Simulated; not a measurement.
All-electron atom: the chromium ion Cr2+ in [Ar] 3d4.

Method: scalar-relativistic Kohn-Sham, PBEsol, spin-polarised, spherical densities, point nucleus; open shells are filled with parallel spins first; computed with a radial shooting solver on a logarithmic mesh with Libxc functionals.

Energy parts (hartree):
total: -1048.75086
kinetic: 1059.29747
electron-nucleus: -2487.37607
Hartree: 426.49220
exchange-correlation: -47.16447

Orbitals (lengths in bohr, moments of r in powers of bohr; <r^-3> diverges for s and p1/2):
\begin{tabular}{lrrrrr}
orbital & occ. & eigenvalue (hartree) & <1/r> & <r^-3> & <r^2> \\ \hline
1s down & 1 & -216.6357 & 23.86 & - & 0.005440 \\
1s up & 1 & -216.6350 & 23.86 & - & 0.005440 \\
2s up & 1 & -25.27712 & 5.042 & - & 0.1019 \\
2s down & 1 & -25.21848 & 5.051 & - & 0.1015 \\
2p up & 3 & -21.37249 & 4.945 & 360.8 & 0.08344 \\
2p down & 3 & -21.32772 & 4.954 & 362.1 & 0.08304 \\
3s up & 1 & -3.53773 & 1.573 & - & 0.9310 \\
3s down & 1 & -3.38736 & 1.568 & - & 0.9350 \\
3p up & 3 & -2.48758 & 1.438 & 43.72 & 1.076 \\
3p down & 3 & -2.33886 & 1.431 & 43.22 & 1.086 \\
3d up & 4 & -0.88699 & 1.094 & 3.487 & 1.869 \\
3d down & 0 & -0.74652 & 1.067 & 3.343 & 2.041 \\
4s up & 0 & -0.69949 & 0.4974 & - & 7.950 \\
4p up & 0 & -0.50270 & 0.4152 & 4.195 & 11.24 \\
\end{tabular}

The highest occupied level is 3d up at -24.136 eV. Summed over all electrons, <r^2> = 16.54 bohr^2, which gives a Langevin (diamagnetic) susceptibility term of -13.1 x 10^-6 cm^3/mol. For comparison, the ionisation energy in NIST's Atomic Spectra Database is 30.96 eV (measured). In exact Kohn-Sham theory the highest level is minus the ionisation energy, but local and semilocal functionals leave it too shallow, through self-interaction and a potential that decays too fast; potentials with the right tail come closer. Spin moment in Bohr magnetons: 4. The density falls to 0.001 e/bohr^3 at r = 3.09 bohr.

Cost: the run behind this took 0.22 s of wall time on one thread (processor not recorded).
